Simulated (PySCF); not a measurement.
C2H6Al2F4, singlet, geometry from GFN2-xTB (such geometries of metal compounds can be far from the true shape). Base run: TPSS/STO-3G (PySCF).

Here is a job for PySCF.
```python
from pyscf import gto, scf, dft

mol = gto.M(
    atom='''
Al    1.25537555   -0.04520550    0.01841484
Al   -1.25542875    0.04521618    0.01430249
C    -0.08384632    1.75854606   -0.19075182
H     0.88234424    2.03687963    0.27891306
H    -0.80184652    2.46316570    0.25456678
H    -0.00085581    2.03168938   -1.24984540
F     1.95803689    0.04930675    1.50313152
F     2.19298523    0.17648401   -1.31401683
C     0.08446437   -1.75867018   -0.18932952
H    -0.88324881   -2.03669797    0.27737232
H     0.80101176   -2.46299805    0.25878191
H     0.00491839   -2.03250526   -1.24850878
F    -1.96291507   -0.04832707    1.49678753
F    -2.18870037   -0.17734453   -1.32102635
''',
    basis='sto-3g',
    verbose=4,
)

mf = dft.RKS(mol)
mf.xc = 'tpss'
mf.kernel()
```

Each row names what was changed in the base input (with any setting that the change needs).

| change | ΔE vs base (µEh) | SCF cycles | outcome |
|---|---|---|---|
| base | 0.0 | 10 | converged |
| diis_space = 12 | 0.0 | 10 | converged |
| conv_tol = 1e-6 | 0.0 | 8 | converged |
| diis = off (with mf.max_cycle = 100) | - | 100 | not converged |
| DIIS = EDIIS | - | 50 | not converged |
| init_guess = sap | 0.0 | 11 | converged |
| diis_space = 2 | 0.0 | 15 | converged |
| level_shift = 0.3 (with mf.max_cycle = 100) | 0.0 | 16 | converged |
| diis_space = 4 | 0.0 | 11 | converged |
| level_shift = 0.5 (with mf.max_cycle = 100) | 0.0 | 17 | converged |
| init_guess = atom | 0.0 | 9 | converged |
| DIIS = ADIIS | 0.0 | 16 | converged |
| diis = off; damp = 0.6 (with mf.diis_start_cycle = 200; with mf.max_cycle = 150) | 0.0 | 15 | converged |
